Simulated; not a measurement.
Intended: C8H10, charge +1, doublet, at a GFN2-xTB geometry (a state made from the parent by changing its charge; the spin is typed, not shown lowest), PBE0/STO-3G.

Here is a job for the program.
Input:
```yaml
crystal:
  periodic: [false, false, false]
  atoms:
    - {symbol: C, position: [2.87152259, 0.08691800, 0.06861747]}
    - {symbol: C, position_ang: [1.40886627, 0.03683026, 0.03083825]}
    - {symbol: C, position_ang: [0.68936858, 0.64764773, -1.02759803]}
    - {symbol: C, position_ang: [-0.67673347, 0.60401654, -1.06217740]}
    - {symbol: C, position_ang: [-1.40810404, -0.05301411, -0.04054810]}
    - {symbol: C, position_ang: [-2.87102768, -0.09742603, -0.07492200]}
    - {symbol: C, position_ang: [-0.68927522, -0.64962981, 1.02640884]}
    - {symbol: C, position_ang: [0.67682938, -0.60605282, 1.06095569]}
    - {symbol: H, position_ang: [3.30384832, 0.15376583, -0.92919971]}
    - {symbol: H, position_ang: [3.18606950, 0.99930938, 0.59353149]}
    - {symbol: H, position_ang: [3.29593890, -0.74517196, 0.62867350]}
    - {symbol: H, position_ang: [1.23781155, 1.14700027, -1.81230013]}
    - {symbol: H, position_ang: [-1.21556280, 1.06864478, -1.87437444]}
    - {symbol: H, position_ang: [-3.26516991, -0.97499527, 0.43648531]}
    - {symbol: H, position_ang: [-3.26942085, 0.77042684, 0.46826010]}
    - {symbol: H, position_ang: [-3.25975785, -0.02303305, -1.08957474]}
    - {symbol: H, position_ang: [-1.23790648, -1.14498458, 1.81350949]}
    - {symbol: H, position_ang: [1.21547125, -1.06670083, 1.87554076]}
basis:
  gaussian:
    orbitals: STO-3G
hamiltonian:
  xc: pbe0
total_charge: 1
magnetization: {spin_polarized: true, initial_magnetization: 1}
```

Output, abridged:

```
Error: invalid value for `crystal.atoms`: an atom of a molecule in open space has symbol and position_ang alone
```

Diagnose this run.

position was typed without its unit. The program stops before any SCF cycle: `Error: invalid value for 'crystal.atoms': an atom of a molecule in open space has symbol and position_ang alone`. Mend: position_ang.
```diff
   atoms:
-    - {symbol: C, position: [2.87152259, 0.08691800, 0.06861747]}
+    - {symbol: C, position_ang: [2.87152259, 0.08691800, 0.06861747]}
```
The mended run converges to -306.52252 Eh.
